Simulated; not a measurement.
Calculated with an electronic-structure code (gas phase, PBE0-D4/def2-TZVP geometries, no zero-point term in ΔE). CCSD(T)/CBS adds triple-zeta CCSD(T) − MP2 to the extrapolated MP2 energy (def2 sets, frozen cores). DFT in def2-TZVPP. def2 core potentials past Kr. For Nb, Se, Ti outer-core shells are correlated without core-valence functions, which leaves a few kJ/mol of doubt a bond. Scalar relativity is left out up to krypton. Each species was taken in one conformer, which may not be the lowest.

`C[O][Ti]([F])([F])[SeH]` + `[NH]=[Nb]([OH])([OH])[F]` → `[OH][Ti]([F])([F])[SeH]` + `C[O][Nb](=[NH])([OH])[F]`  (redistribution)

| level | ΔE (eV) |
| --- | --- |
| r2SCAN | 0.10 |
| CCSD/CBS(def2) | 0.10 |

(1) What does CCSD(T)/CBS give? (Best estimate.)

Largest T1 diagnostic among the species: 0.023, so the coupled-cluster value is less sure than usual.

Answers

(1) The calculation gave: +0.11 eV. The listed levels differ from it by -0.01, -0.01 eV.

CCSD(T)/CBS has its own doubt, a few kJ/mol and more with outer-core shells, so smaller differences from it don't rank the levels.

Wall time of a run on species here: PBE0-D4/def2-TZVP vibrational analysis, 1.7 min. It ran on 4 threads (processor not recorded). Development build of the program.
